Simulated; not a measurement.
Reactions of `C[CH2][Cd][NH2]`.

Computed with an electronic-structure code on PBE0-D4/def2-TZVP structures; ΔE is electronic, products minus reactants. CCSD(T)/CBS adds triple-zeta CCSD(T) − MP2 to the extrapolated MP2 energy (def2 sets, frozen cores). This one scheme is used for every species. Functionals use def2-TZVPP. Triplets are unrestricted, without spin–orbit coupling. def2 core potentials past Kr. For Cd outer-core shells are correlated without core-valence functions, which leaves a few kJ/mol of doubt a bond. Each species was taken in one conformer, which may not be the lowest.

| reaction | CCSD(T)/CBS(def2) (eV) |
| --- | --- |
| `C[CH2][Cd][NH2]` + HCl → `[NH2][Cd][Cl]` + `CC` | ? |
| `C[CH2][Cd][NH2]` → `[CH2]` (triplet) + `[CH3][Cd][NH2]` | 4.32 |
| `C[CH2][Cd][NH2]` + H₂O → `[NH2][Cd][OH]` + `CC` | -0.39 |
| `C[CH2][Cd][NH2]` + `CC` → `C[CH2][Cd][CH2]C` + NH₃ | 0.32 |
| `C[CH2][Cd][NH2]` + H₂S → `[NH2][Cd][SH]` + `CC` | -1.30 |
| `C[CH2][Cd][NH2]` + H₂ → `[CH3][Cd][NH2]` + CH₄ | ? |
| `C[CH2][Cd][NH2]` + CH₄ → `C[CH2][Cd][CH3]` + NH₃ | ? |
| `C[CH2][Cd][NH2]` + `C1CCCCC1` → `CC1CCCCC1` + `[CH3][Cd][NH2]` | -0.55 |
| `C[CH2][Cd][NH2]` + H–F → `[NH2][Cd][F]` + `CC` | -0.73 |
| `C[CH2][Cd][NH2]` + `CC(C)O[SiH]` → `CC(C)[O][Cd][NH2]` + `CC[SiH]` | 1.18 |

(1) Fill in the missing values. (An estimate is asked.)

Largest T1 diagnostic: 0.016, for `[NH2][Cd][F]`.

Results:

(1) The calculation gave: `C[CH2][Cd][NH2]` + HCl → `[NH2][Cd][Cl]` + `CC`: -1.62 eV; `C[CH2][Cd][NH2]` + H₂ → `[CH3][Cd][NH2]` + CH₄: -0.89 eV; `C[CH2][Cd][NH2]` + CH₄ → `C[CH2][Cd][CH3]` + NH₃: +0.21 eV.

Wall-clock times of runs on species here (2 to 21 atoms): PBE0-D4/def2-TZVPP single point (22 runs), 0.05 to 17 s each on 2 to 4 threads, plus one NVIDIA H100 GPU for 4 of the runs; PBE0-D4/def2-TZVP vibrational analysis (20 runs), 0.15 s to 3.2 min each on 2 to 4 threads, plus one NVIDIA H100 GPU for 2 of the runs. They ran on various AMD EPYC, Arm Neoverse and Intel Xeon processors (where recorded). Some hosts and some GPUs were shared, so the times are rough. The program was a development build.
